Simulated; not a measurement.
These are the eigenvalues of the occupied orbitals of an atom or ion with whole-number occupations (eV). Method: scalar-relativistic Kohn-Sham, PBE, spin-unpolarised, spherical densities, finite nucleus; Fermi nuclear charge, rms radius of each element as measured or else 0.836 A^(1/3) + 0.57 fm; computed with a radial shooting solver on a logarithmic mesh with Libxc functionals.

| orbital | eigenvalue |
|---|---|
| 1s | -169920.8 |
| 2s | -33873.45 |
| 2p | -26267.44 |
| 3s | -8996.377 |
| 3p | -6951.660 |
| 3d | -5584.844 |
| 4s | -2536.824 |
| 4p | -1873.676 |
| 4d | -1352.854 |
| 4f | -850.8153 |
| 5s | -664.1032 |
| 5p | -446.7853 |
| 5d | -261.8582 |
| 6s | -153.2747 |
| 6p | -98.3823 |
| 5f | -92.2351 |
| 6d | -54.3545 |

Which element is it, and in what charge state? The configuration may be excited.

Answer. Z = 107, bohrium, charge +5: Bh5+ in [Rn] 5f14 6d2. The list shows which subshells hold electrons but not how many an open one holds; the 1s level, -6244.5 hartree, gives Z - s = 111.8 by -(Z - s)^2/2, which with screening and relativity narrows Z to a few neighbours, and the depths of the outer levels then fix element, charge and occupations together.

Run time: the calculation behind this took 0.26 s (wall time) on one thread (processor not recorded).
